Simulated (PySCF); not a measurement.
H$_{5}$ClGaNO$_{2}$ (SMILES N.[OH][Ga]([OH])[Cl]), singlet, geometry from GFN2-xTB (such geometries of metal compounds can be far from the true shape). Base run: B3LYP/6-31G (PySCF).

Here is a job for PySCF.
```python
from pyscf import gto, scf, dft, solvent

mol = gto.M(
    atom='''
Ga   -0.20498620    0.02780058    0.09533582
Cl    1.73530240    0.70364888    0.52113486
O    -0.86459157   -1.26734205    1.08843750
H    -0.72949161   -1.34762690    2.02800577
O    -1.33734602    1.16785233   -0.62363647
H    -1.38574854    2.09253539   -0.39970606
N    -0.31057376   -1.21609165   -1.63814074
H    -1.31835456   -1.36742347   -1.60491071
H     0.15498207   -2.11694116   -1.56517248
H    -0.07743896   -0.77583380   -2.52434276
''',
    basis='6-31g',
    verbose=3,
)

mf = dft.RKS(mol)
mf.xc = 'b3lyp'
mf.kernel()
mf.analyze()
```

The base run was repeated with changes; each row names its change, and settings that it needs were set with it.

| change | ΔE vs base (kJ/mol) | dipole (D) | HOMO-LUMO gap (eV) |
|---|---|---|---|
| base | 0.00 | 3.43 | 7.19 |
| model = IEF-PCM; solvent = 2-propanol | -73.7 | 3.83 | 7.50 |
| model = C-PCM; solvent = chloroform | -61.7 | 3.75 | 7.47 |
| model = IEF-PCM; solvent = chloroform; vdw_scale = 1.1 | -75.5 | 3.78 | 7.52 |
| model = IEF-PCM; solvent = dimethylsulfoxide | -77.2 | 3.84 | 7.52 |
| model = SS(V)PE; solvent = chloroform | -56.7 | 3.76 | 7.44 |
| model = IEF-PCM; solvent = chloroform; vdw_scale = 1.0 | -101.7 | 3.77 | 7.63 |
| model = IEF-PCM; solvent = acetonitrile | -76.4 | 3.84 | 7.51 |
| model = IEF-PCM; solvent = dichloromethane | -67.2 | 3.81 | 7.48 |
| model = IEF-PCM; solvent = chloroform | -57.1 | 3.77 | 7.44 |
| model = IEF-PCM; solvent = chloroform; lebedev_order = 11 | -55.6 | 3.77 | 7.43 |
| model = COSMO; solvent = chloroform | -55.5 | 3.71 | 7.45 |

The base is the gas phase, so ΔE is the electrostatic part of solvation at a fixed geometry, without cavity and dispersion terms.
